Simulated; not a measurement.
Input (CCSD(T)/aug-cc-pV(D+d)Z):
A basis named .json is the Basis Set Exchange file of that set.

Input:
```yaml
crystal:
  periodic: [false, false, false]
  atoms:
    - {symbol: N, position_ang: [-0.01619470, -0.00762807, -1.89004717]}
    - {symbol: H, position_ang: [0.92908906, 0.00565600, -2.25613820]}
    - {symbol: H, position_ang: [-0.50621993, 0.80488266, -2.24706549]}
    - {symbol: H, position_ang: [-0.48065327, -0.83775629, -2.24065501]}
    - {symbol: Cl, position_ang: [0.01014705, 0.00477949, 1.18424016]}
    - {symbol: H, position_ang: [-0.00135290, -0.00063725, -0.15789378]}
basis:
  gaussian:
    orbitals: aug-cc-pV_D+d_Z.json
magnetization: {spin_polarized: false}
correlation: {method: ccsd_t, electrons: outside_noble_gas}
output: {forces: true}
```

End of the output:

```
mean field evaluation 1: about -14047.6149 eV, gradient 2.9e1 eV
mean field evaluation 2: about -14047.6149 eV, gradient 2.9e1 eV
mean field evaluation 4: about -14049.4273 eV, gradient 2.3e0 eV
mean field evaluation 8: about -14049.4473 eV, gradient 1.6e-4 eV
mean field evaluation 16: about -14049.4472 eV, gradient 1.7e-1 eV
mean field -14049.44733666 eV, -516.3076665648 hartree, gradient 2.4e-6 eV, S^2 0.000000; 0 other end points of the search recorded, 0 dependent functions left out
6 core orbitals not correlated
reference -14049.44733666 eV, -516.3076665648 hartree; 8, 8 occupied and 77, 77 virtual orbitals, 864 factors
densities: 0.40 GiB planned
second order -10.05656932 eV of doubles, -0.00000000 eV of singles
coupled cluster: 0.29 GiB planned
cycle   1  -10.62730009 eV  change   -5.7e-1 eV  update   5.8e-2
cycle   2  -10.84678527 eV  change   -2.2e-1 eV  update   1.7e-2
cycle   3  -10.88240842 eV  change   -3.6e-2 eV  update   6.4e-3
cycle   4  -10.88163297 eV  change    7.8e-4 eV  update   1.4e-3
cycle   5  -10.88149439 eV  change    1.4e-4 eV  update   4.9e-4
cycle   6  -10.88148046 eV  change    1.4e-5 eV  update   1.4e-4
cycle   7  -10.88146648 eV  change    1.4e-5 eV  update   5.1e-5
cycle   8  -10.88146902 eV  change   -2.5e-6 eV  update   1.9e-5
cycle   9  -10.88146688 eV  change    2.1e-6 eV  update   6.9e-6
perturbative correction -0.29838649 eV, -0.0109655014 hartree
the calculation of the forces begins
Total energy: -14060.62719003 eV, -516.7185185982 hartree
Atom 0 at    -0.016195    -0.007628    -1.890047 Å, force     0.004098     0.001930     0.478177 eV/Å
Atom 1 at     0.929089     0.005656    -2.256138 Å, force     0.281750     0.003620    -0.196208 eV/Å
Atom 2 at    -0.506220     0.804883    -2.247065 Å, force    -0.147186     0.242465    -0.193497 eV/Å
Atom 3 at    -0.480653    -0.837756    -2.240655 Å, force    -0.139545    -0.248431    -0.191581 eV/Å
Atom 4 at     0.010147     0.004779     1.184240 Å, force    -0.000733    -0.000345    -0.085502 eV/Å
Atom 5 at    -0.001353    -0.000637    -0.157894 Å, force     0.001616     0.000761     0.188612 eV/Å
Dipole moment:    -0.008029    -0.003782    -0.937067 e Å
```
